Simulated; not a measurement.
Saddle point of CH5Cl2Si (charge -1), singlet ([CH₅ClSi ([SiH3][CH2][Cl]) + Cl]⁻ → [CH₅ClSi ([SiH3][CH2][Cl]) + Cl]⁻; bonds formed: C2–Cl4; bonds broken: Cl1–C2), PBE0-D4/def2-TZVPD structure:

```csv
atom,x (Å),y (Å),z (Å)
Cl1,-1.1322,-2.1051,0.3429
C2,-0.2317,-0.0778,0.8188
Si3,0.2631,0.0807,-0.9718
Cl4,0.6471,1.9954,1.5674
H5,-1.1802,0.2773,1.1822
H6,0.4182,-0.5262,1.5494
H7,0.9467,1.3606,-1.3080
H8,1.2080,-1.0109,-1.3342
H9,-0.9390,0.0059,-1.8466
```

Energies are electronic, without zero-point energy. Barriers and step energies count from the start structure reached by relaxing down the imaginary mode; all methods use the PBE0-D4 structures, on which another method's saddle can fall below an end. Program: an electronic-structure code. Basis: def2-TZVPPD, with def2-QZVPPD for the basis limit. Cores are frozen in the correlated methods. B3LYP uses VWN-RPA correlation. Extrapolation: Hartree–Fock as exp(−7.88 √X), correlation as X^−2.97.

```tsv
method	barrier (kJ/mol)	step energy (kJ/mol)
SPW92	46.9	0.0
PBE-D4	?	0.0
BLYP-D4	26.6	0.0
r2SCAN-D4	41.1	0.0
B97M-V	48.3	0.0
PBE0-D4	55.9	0.0
B3LYP-D4	41.3	0.0
r2SCAN0-D4	?	0.0
BHLYP-D4	?	0.0
CAM-B3LYP-D4	56.3	0.0
wB97X-V	67.3	0.0
wB97M-V	62.7	0.0
B2PLYP	48.2	0.0
PBE-QIDH	65.6	0.0
RPA on PBE	48.5	0.0
HF	60.8	0.0
MP2	67.3	0.0
CCSD	65.0	0.0
CCSD(T)	58.4	0.0
```

(1) Fill in the withheld barriers. (An estimate is asked for; the value comes from the calculation.)

T1 diagnostic: at most 0.017.

## Answers

(1) Computed: r2SCAN0-D4 55.2; PBE-D4 39.8; BHLYP-D4 55.7 kJ/mol. Each is the energy of the saddle less that of the start structure, by the same method.

For comparison, the barrier by CCSD(T) at an estimated basis limit (MP2 extrapolated from triple and quadruple zeta, plus CCSD(T) − MP2 in triple zeta) is 60.1 kJ/mol.

Labels in which every atom is bracketed show which atoms are joined, not bond orders.

For scale, one of the runs: CCSD(T)/def2-TZVPPD, 272 basis functions, launched by `dft run in.yaml --threads 8 --pin off --events-out ev --progress --plain --max-ram 19148MiB`. Time: 26 s of wall clock on 8 CPU threads of an AMD EPYC 9R45; the host was shared. Peak host memory: 6.6 GiB.
